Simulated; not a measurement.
Results of a calculation; reference values are marked as such.
Dispersion coefficients C6 (hartree bohr^6) between ground-configuration atoms and ions, from the Casimir-Polder integral (3/pi) of alpha_A(iw) alpha_B(iw). Level of theory: scalar-relativistic Kohn-Sham, LB94 model potential, spin-unpolarised, spherical densities, finite nucleus; Fermi nuclear charge, rms radius of each element as measured or else 0.836 A^(1/3) + 0.57 fm (a radial shooting solver on a logarithmic mesh with Libxc functionals). Response by self-consistent Sternheimer equations with the Hartree and adiabatic LDA kernel, the relativistic mass of each level held fixed and spin-orbit coupling left out.

| C6 | Mg+ | Al2+ | Si3+ | P4+ | S5+ | Cl6+ | Ar7+ | K8+ |
|---|---|---|---|---|---|---|---|---|
| Mg+ | 86.02 |  |  |  |  |  |  |  |
| Al2+ | 45.12 | 24.49 |  |  |  |  |  |  |
| Si3+ | 27.24 | 15.14 | 9.511 |  |  |  |  |  |
| P4+ | 17.90 | 10.12 | 6.438 | 4.401 |  |  |  |  |
| S5+ | 12.45 | 7.135 | 4.586 | 3.160 | 2.284 |  |  |  |
| Cl6+ | 9.043 | 5.236 | 3.394 | 2.353 | 1.710 | 1.286 |  |  |
| Ar7+ | 6.785 | 3.963 | 2.586 | 1.803 | 1.316 | 0.9940 | 0.7708 |  |
| K8+ | 5.224 | 3.075 | 2.018 | 1.414 | 1.036 | 0.7852 | 0.6107 | 0.4851 |

Static polarisabilities (bohr^3): Mg+ ([Ne] 3s1) 23.70, Al2+ ([Ne] 3s1) 10.42, Si3+ ([Ne] 3s1) 5.658, P4+ ([Ne] 3s1) 3.458, S5+ ([Ne] 3s1) 2.282, Cl6+ ([Ne] 3s1) 1.589, Ar7+ ([Ne] 3s1) 1.153, K8+ ([Ne] 3s1) 0.8635. The combination rule 2 Ca Cb / ((alpha_b/alpha_a) Ca + (alpha_a/alpha_b) Cb) gives 3.374 for Cl6+-Si3+, against 3.394 from the integral.

Cost: 8 timed runs behind this took 0.15 to 0.16 s of wall time each (median 0.15 s), on one thread (processor not recorded).
